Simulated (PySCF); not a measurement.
Sn(CF3)3(H), SMILES F[C](F)(F)[SnH]([C](F)(F)F)[C](F)(F)F (C₃HF₉Sn), PBE0/def2-SVP optimised geometry.

```
14

Sn     0.20    -1.37     0.00
C     -0.56    -2.40     1.79
F     -0.11    -3.66     1.83
F     -1.90    -2.45     1.81
F     -0.16    -1.79     2.90
C     -0.57     0.70     0.00
F     -1.90     0.74    -0.03
F     -0.17     1.35     1.09
F     -0.11     1.37    -1.06
C     -0.58    -2.40    -1.78
F     -0.14    -3.67    -1.82
F     -0.17    -1.80    -2.90
F     -1.91    -2.44    -1.80
H      1.90    -1.37     0.00
```

Density from PySCF with PBE0/def2-TZVP, def2 effective core potentials past Kr at that geometry. The core electrons that the potentials of Sn replace are not part of the density.

Minimum of the electron density along straight lines between bonded atoms, close to the bond critical point (lines longer than 1.1 times the sum of covalent radii, or with two minima, are not listed):

| bond | length / Å | ρ at the minimum / e bohr⁻³ | ∇²ρ there / e bohr⁻⁵ | position (fraction from the first atom) |
|---|---|---|---|---|
| Sn1–C2 | 2.201 | 0.104 | 0.11 | 0.50 |
| C2–F3 | 1.336 | 0.285 | -0.38 | 0.34 |
| C2–F4 | 1.334 | 0.287 | -0.36 | 0.34 |
| C2–F5 | 1.336 | 0.285 | -0.38 | 0.34 |
| Sn1–C6 | 2.201 | 0.104 | 0.11 | 0.50 |
| C6–F7 | 1.334 | 0.287 | -0.36 | 0.34 |
| C6–F8 | 1.336 | 0.285 | -0.38 | 0.34 |
| C6–F9 | 1.336 | 0.285 | -0.38 | 0.34 |
| Sn1–C10 | 2.201 | 0.104 | 0.11 | 0.50 |
| C10–F11 | 1.336 | 0.285 | -0.38 | 0.34 |
| C10–F12 | 1.336 | 0.285 | -0.38 | 0.34 |
| C10–F13 | 1.334 | 0.287 | -0.36 | 0.34 |
| Sn1–H14 | 1.704 | 0.116 | ___ | 0.63 |

### Question
Fill in the missing entries.

### Answer

- Sn1–H14, ∇²ρ there / e bohr⁻⁵: 0.06
